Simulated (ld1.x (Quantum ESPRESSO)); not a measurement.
**Building the PAW potential for Bk (PBEsol, scalar-relativistic).**

| Item | Value |
| --- | --- |
| Element | berkelium (Bk) |
| Generator | ld1.x (Quantum ESPRESSO) 7.5 |
| Type | PAW |
| Functional | PBEsol |
| Relativity | scalar-relativistic |
| Frozen core | [Xe] 4f14 5d10 6s2 |
| Valence charge | 17 |
| Reference configuration | 5f9 6p6 6d0 7s1 7p0 (charge +1) |
| Partial waves | 7s (bound): rcut 1.85, rcutus 2.55 bohr; 7s channel at 2.1 Ry: rcut 1.85, rcutus 2.55 bohr; 6p (bound): rcut 2.15, rcutus 2.45 bohr; 7p (bound, empty): rcut 2.15, rcutus 2.45 bohr; 6d (bound, empty): rcut 3.25, rcutus 4.30 bohr; 6d channel at -0.2 Ry: rcut 3.25, rcutus 4.30 bohr; 5f (bound): rcut 0.85, rcutus 1.15 bohr; 5f channel at -0.2 Ry: rcut 0.85, rcutus 1.15 bohr |
| Local potential | all-electron potential smoothed inside 2.70 bohr (lloc = -1) |
| Core correction | Bessel-smoothed model core, default radius (core density twice the valence density) |
| Augmentation charge | PSQ, inside the norm-conserving radii |

All-electron outer shells of the reference configuration (PBEsol, scalar-relativistic, ld1.x):

```csv
shell,level (eV),outermost node (bohr),outermost maximum (bohr)
5d,-127.84,0.39,0.71
6s,-61.11,0.70,1.21
6p,-30.36,0.80,1.47
5f,-10.13,0.39,0.89
7s,-9.24,1.58,3.16
6d,-6.56,0.96,2.28
7p,-5.04,2.04,4.37
```

(1) Does this generation succeed?

Results:

(1) No. ld1.x (Quantum ESPRESSO) 7.5 stopped with "new_paw_hamiltonian: negative rho": the spherical valence density built from the smooth waves and the augmentation charge turned negative at some radius.

Timing: the calculation behind this lasted 0.23 s of wall time on one thread (processor not recorded).
